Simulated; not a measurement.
Correlation energies from several functionals, in hartree. Species: Eu [Xe] 4f7 6s2; S12+ [He] 2s2; Am2+ [Rn] 5f7; Mt4+ [Rn] 5f14 6d5. Method: non-relativistic Kohn-Sham, LDA (Slater exchange, Perdew-Wang correlation), spin-polarised, spherical densities, point nucleus; computed with a radial shooting solver on a logarithmic mesh with Libxc functionals. Every spin shell is full or empty, so the densities are truly spherical. Functionals are evaluated on that one density, not self-consistently.

functional,Eu,S12+,Am2+,Mt4+
PW92,-6.1736,-0.38793,-9.9570,-11.601
VWN5,-6.1997,-0.38971,-9.9966,-11.646
Chachiyo,-6.0902,-0.38269,-9.8470,-11.485
PBEsol,-3.9698,-0.13527,-6.6254,-7.7932
P86,-3.9846,-0.18001,-6.6550,-7.8328
PW91,-3.7946,-0.13336,-6.3622,-7.5012
AM05,-5.7798,-0.34051,-9.4192,-11.013
OP (B88),-3.1557,-0.15516,-5.0382,-5.8286
TPSS,-3.5234,-0.11008,-5.9365,-7.0062
revTPSS,-3.5624,-0.11384,-5.9803,-7.0501
SCAN,-3.5704,-0.11357,-5.9952,-7.0563
B95,-4.3434,-0.16847,-7.4250,-8.8047
Tao-Mo,-3.4245,-0.086361,-5.8252,-6.8917

Timing: 4 timed runs behind this took 0.12 to 0.5 s of wall time each, on one thread (processor not recorded).
